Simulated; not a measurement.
One group Y is varied and pulled off as a radical: drum (HSn)5(YSn)O6(HCO2)6. All species are isolated molecules in the gas phase. Each species was relaxed from one start; no search for lower structures was made at this level. In the def2 sets, heavy atoms carry core potentials. Strings in code marks are SMILES.

All values below come from CAM-B3LYP-D3(BJ)/def2-SVP // PBE-D3(BJ)/def2-SVP.

```
species                                              HOMO–LUMO gap (eV)  HOMO (eV)
---------------------------------------------------  ------------------  ---------
Y = methyl                                                         8.66      -9.35
Y = isopropyl (drum (HSn)5(isopropylSn)O6(HCO2)6)                  8.12      -8.82
Y = n-butyl (drum (HSn)5(n-butylSn)O6(HCO2)6)                      8.35      -9.05
Y = tert-butyl (drum (HSn)5(tert-butylSn)O6(HCO2)6)                7.92        [?]
Y = allyl (drum (HSn)5(allylSn)O6(HCO2)6)                          7.54        [?]
Y = benzyl (drum (HSn)5(benzylSn)O6(HCO2)6)                        6.96        [?]
```

Problem. Complete the blanks.

Solution. 
- Y = tert-butyl (drum (HSn)5(tert-butylSn)O6(HCO2)6), HOMO (eV): -8.65
- Y = allyl (drum (HSn)5(allylSn)O6(HCO2)6), HOMO (eV): -8.28
- Y = benzyl (drum (HSn)5(benzylSn)O6(HCO2)6), HOMO (eV): -7.74
